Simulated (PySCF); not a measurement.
## Fr(73+) (francium, charge +73): Hartree-Fock from Schrödinger to Dirac-Coulomb-Breit

Occupied: 1s1/2, 2s1/2, 2p1/2, 2p3/2, 3s1/2, 3p1/2. Hartree-Fock calculated with PySCF 2.14 in an uncontracted even-tempered set (19 s from 12 bohr⁻², ratio 2.3; 17 p from 15 bohr⁻², ratio 2.3), Gaussian nucleus throughout. NR is non-relativistic, sf-X2C the spin-free one-electron X2C Hamiltonian, X2C adds the bare one-electron spin-orbit term, X2C-SNSO screens it by Boettger's factors, DC is four-component Dirac-Coulomb, and the Gaunt and Breit terms are added at first order (total energies over the DC spinors, levels after relaxing the spinors in that mean field). QED terms are absent. Levels marked empty are virtual spinors of this ion; the basis has s and p functions only, so 3d, which can lie below the n = 4 levels, is absent.

| level (eV) | X2C | X2C-SNSO |
| --- | --- | --- |
| 1s1/2 | -108374.9 | -108378.3 |
| 2s1/2 | -25140.2 | -25141.4 |
| 2p1/2 | -24561.1 | -24495.7 |
| 2p3/2 | -21475.3 | -21493.4 |
| 3s1/2 | -10128.5 | -10129.0 |
| 3p1/2 | -9925.3 | -9908.2 |
| 3p3/2 (empty) | -8953.3 | -8958.3 |
| 4s1/2 (empty) | -5309.9 | -5310.0 |

**Question.** Where do the four-component calculations put these levels?

**Answer.** 1s1/2: DC -108527.7, DC+Gaunt -108103.3, DC+Breit -108131.8; 2s1/2: DC -25165.2, DC+Gaunt -25115.4, DC+Breit -25119.6; 2p1/2: DC -24515.3, DC+Gaunt -24431.6, DC+Breit -24439.3; 2p3/2: DC -21508.9, DC+Gaunt -21457.8, DC+Breit -21465.3; 3s1/2: DC -10134.8, DC+Gaunt -10122.1, DC+Breit -10123.6; 3p1/2: DC -9913.5, DC+Gaunt -9891.9, DC+Breit -9894.5; 3p3/2 (empty): DC -8961.7, DC+Gaunt -8948.8, DC+Breit -8951.4; 4s1/2 (empty): DC -5312.2, DC+Gaunt -5307.2, DC+Breit -5308.0 (eV).

| Hamiltonian | E (hartree) | E − E(DC) (hartree) | CPU seconds |
| --- | --- | --- | --- |
| X2C | -17457.7333 | 7.3454 | 0.28 |
| X2C-SNSO | -17454.0842 | 10.9945 | 0.28 |
| DC | -17465.0787 | 0.0000 | 15 |
| DC+Gaunt | -17438.0982 | 26.9805 | 26 |
| DC+Breit | -17440.4755 | 24.6032 | 77 |

Weight of the small component: 1s1/2 0.112, 2s1/2 0.0267, 2p1/2 0.0266, 2p3/2 0.0232, 3s1/2 0.0104, 3p1/2 0.0103, 3p3/2 0.00934, 4s1/2 0.00532.

Koopmans' value for the highest occupied level at DC+Breit: 9894.5 eV, against an ionisation energy of 9890 ± 90 eV (theoretical estimate listed by NIST; NIST Atomic Spectra Database, ionization energies); the former lacks relaxation, correlation, QED and recoil.

The whole ladder took 120 s of wall time on 1 thread of Intel(R) Xeon(R) 6975P-C (shared host), launched as `OMP_NUM_THREADS=1 python relrun2.py TASK.json OUT` (a driver that calls PySCF for each Hamiltonian).
